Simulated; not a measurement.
Charge is removed step by step from the 6p3/2 level of Db3+, starting from [Hg] 5f14 6p(1/2: 2, 3/2: 4) 6d2. Method: Dirac Kohn-Sham, PBE, spin-unpolarised, spherical densities, point nucleus; open shells fill j = l - 1/2 first; computed with a radial shooting solver on a logarithmic mesh with Libxc functionals.

| removed (e) | E - E(0) (eV) | eigenvalue (eV) | E minus straight line (eV) |
|---|---|---|---|
| 0 | 0.000 | -58.289 | 0.000 |
| 0.125 | 7.392 | -59.978 | -0.752 |
| 0.25 | 14.995 | -61.680 | -1.292 |
| 0.375 | 22.812 | -63.394 | -1.618 |
| 0.5 | 30.844 | -65.119 | -1.730 |
| 0.625 | 39.092 | -66.855 | -1.625 |
| 0.75 | 47.558 | -68.601 | -1.303 |
| 0.875 | 56.243 | -70.358 | -0.762 |
| 1 | 65.148 | -72.126 | 0.000 |

Removing the whole electron costs 65.148 eV by Delta-SCF, against 58.289 eV from minus the eigenvalue at the starting occupation. Slater's transition state (half an electron removed) gives 65.119 eV. Integrating minus the eigenvalue over the occupation (Janak's theorem) gives 65.148 eV. The mean slope of the eigenvalue, de/dn, is 13.8 eV per electron.

Time and hardware: 9 timed runs behind this took 0.18 s of wall time each, on one thread (processor not recorded).
